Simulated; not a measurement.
`CC(C)(C)[NH][Ge]([F])([Cl])[Cl]` + `[F][In]([F])[I]` → `[F][Ge]([Cl])([Cl])[I]` + `CC(C)(C)[NH][In]([F])[F]`  (redistribution)

Program: an electronic-structure code. Geometries: PBE0-D4/def2-TZVP. ΔE: electronic, gas phase. CCSD(T)/CBS is the MP2 limit (def2-TZVPP, def2-QZVPP) plus CCSD(T) − MP2 in def2-TZVPP, frozen cores. DFT in def2-TZVPP. B3LYP here is the variant with VWN-RPA as its local correlation; programs differ in this. Elements past krypton have def2 core potentials. For Ge, I, In outer-core shells are correlated without core-valence functions, which leaves a few kJ/mol of doubt a bond. Scalar relativity is left out up to krypton. One conformer a species, not always the lowest.

CCSD(T)/CBS gives +76.6 kJ/mol.

Question: Another level gave +73.4 kJ/mol. Which?
A. B97M-V/def2-TZVPP
B. B3LYP/def2-TZVPP
C. BLYP/def2-TZVPP
D. BHLYP/def2-TZVPP

Answer: B. B3LYP 73.4, BLYP 63.0, B97M-V 78.5, BHLYP 87.3 kJ/mol.

Largest T1 diagnostic among the species: 0.015.

From BLYP to BHLYP (50 % exact exchange), in def2-TZVPP and without D4, ΔE moves by +24.3 kJ/mol. Leaving LDA and LC-ωPBE aside and taking each functional with its dispersion term where it has one, the values, not all of them listed here, spread over 22.0 kJ/mol, from BLYP-D4 to BHLYP-D4. LDA lies +4.8 kJ/mol from PBE without D4.

CCSD(T)/CBS has its own doubt, a few kJ/mol and more with outer-core shells, so smaller differences from it don't rank the levels.

Wall-clock times of runs on species here: PBE0-D4/def2-TZVP vibrational analysis (2 runs), 23 to 40 s each. They ran on 2 to 4 threads of AMD EPYC 7R13 or Intel Xeon Platinum 8488C, plus one NVIDIA H100 GPU for one of the runs. Shared hosts and GPUs; development build.
